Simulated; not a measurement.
Reactions of C4H10S, SMILES `CCC(C)S`.

Gas-phase electronic energies from the program, PBE0-D4/def2-TZVP geometries. CCSD(T)/CBS is the MP2 limit (def2-TZVPP, def2-QZVPP) plus CCSD(T) − MP2 in def2-TZVPP, frozen cores. This one scheme is used for every species. DFT in def2-TZVPP. B3LYP here is the variant with VWN-RPA as its local correlation; programs differ in this. def2 core potentials past Kr. For Y outer-core shells are correlated without core-valence functions, which leaves a few kJ/mol of doubt a bond. Each species was taken in one conformer, which may not be the lowest.

```tsv
reaction	PBE0-D4 (eV)	B3LYP-D4 (eV)	ωB97M-V (eV)	B2PLYP (eV)	CCSD(T)/CBS(def2) (eV)
`CCC(C)S` + `NCN` → `CCNCN` + `CCS`	0.32	0.30	0.33	0.30	0.36
`CCC(C)S` + `C#CO` → `C#COC` + `CCCS`	0.48	0.40	0.48	0.41	0.51
`CCC(C)S` + `[OH][Al]1[CH2][NH]1` → `C[O][Al]1[CH2][NH]1` + `CCCS`	0.66	0.59	0.67	0.62	0.73
`CCC(C)S` + H–F → `CC(F)S` + ethane	0.32	0.23	0.28	0.23	0.44
`CCC(C)S` + `[OH][Y]([OH])[OH]` → `C[O][Y]([OH])[OH]` + `CC(C)S`	0.52	0.47	0.54	0.48	0.58
`CCC(C)S` + silanol → `CCO[SiH3]` + `CCS`	0.46	0.39	0.47	0.41	0.52
`CCC(C)S` + `BC(O)[SiH3]` → `BC([SiH3])OC` + `CC(C)S`	0.41	0.37	0.42	0.39	0.45
`CCC(C)S` + HCl → `CCC(C)Cl` + H₂S	0.01	-0.01	-0.01	-0.02	0.02
`CCC(C)S` + H–F → `CCC(C)F` + H₂S	0.16	0.07	0.08	0.06	0.23
`CCC(C)S` + H₂ → `CCS` + ethane	-0.58	-0.60	-0.56	-0.66	-0.52
```

Largest T1 diagnostic: 0.014, for `[OH][Y]([OH])[OH]`.

Wall-clock times of runs on species here (2 to 15 atoms): PBE0-D4/def2-TZVPP single point (24 runs), 0.05 to 7 s each; CCSD(T)/def2-TZVPP single point (24 runs), 0.1 s to 14 min each. They ran on 2 to 4 threads of various Arm Neoverse and Intel Xeon processors (where recorded). Some hosts were shared, and the program was a development build.
